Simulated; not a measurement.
Gas-phase electronic energies from the program, PBE0-D4/def2-TZVP geometries. CBS: MP2 limit from def2 TZ/QZ plus the TZ coupled-cluster correction, frozen cores. This one scheme is used for every species. Functionals use def2-TZVPP. Each species was taken in one conformer, which may not be the lowest.

`C[Si](C)(O)P` + `O[Si]Cl` → `CO[Si]Cl` + `C[SiH](O)P`  (substitution at a C–Si bond)

| level | ΔE (kcal/mol) |
| --- | --- |
| r2SCAN-D4 | 22.9 |
| PBE0-D4 | 22.9 |
| B2PLYP | 21.7 |
| PBE | 21.5 |
| r2SCAN | 22.7 |
| HF/def2-TZVPP | 19.7 |
| MP2/def2-QZVPP | 24.6 |
| MP2/CBS(def2) | 24.9 |

Question: What does CCSD(T)/CBS give? (Best estimate.)

Answer: the program gave: +23.5 kcal/mol. The listed levels differ from it by -0.6, -0.6, -1.8, -2.0, -0.8, -3.8, 1.1, 1.4 kcal/mol.

Largest T1 diagnostic among the species: 0.014.

The D4 term adds +0.8 kcal/mol with B3LYP and +0.5 kcal/mol with PBE0; it sums over pairs of atoms, weighted by their polarisabilities, and B3LYP, whose exchange is more repulsive, gets the larger term. In def2-TZVPP, CCSD(T) changes the Hartree–Fock value by +3.2 kcal/mol (the triples alone add +0.1 kcal/mol) and MP2 changes it by +4.6 kcal/mol. From PBE to PBE0 (25 % exact exchange), in def2-TZVPP and without D4, ΔE moves by +0.9 kcal/mol.

B3LYP here is the variant with VWN-RPA as its local correlation; programs differ in this.

CCSD(T)/CBS has its own doubt, a few kJ/mol and more with outer-core shells, so smaller differences from it don't rank the levels.

Wall-clock times of runs on species here (4 to 14 atoms): PBE0-D4/def2-TZVPP single point (4 runs), 1.1 to 4.2 s each on 2 to 4 threads; MP2/def2-QZVPP single point (3 runs), 15 to 35 s each on 2 to 4 threads; CCSD(T)/def2-QZVPP single point, 39 s on 2 threads; PBE0-D4/def2-TZVP vibrational analysis (3 runs), 26 s to 3.8 min each on 2 to 4 threads. They ran on Arm Neoverse V1 or Arm Neoverse V2 (where recorded). Some hosts were shared with other jobs. The program was a development build.
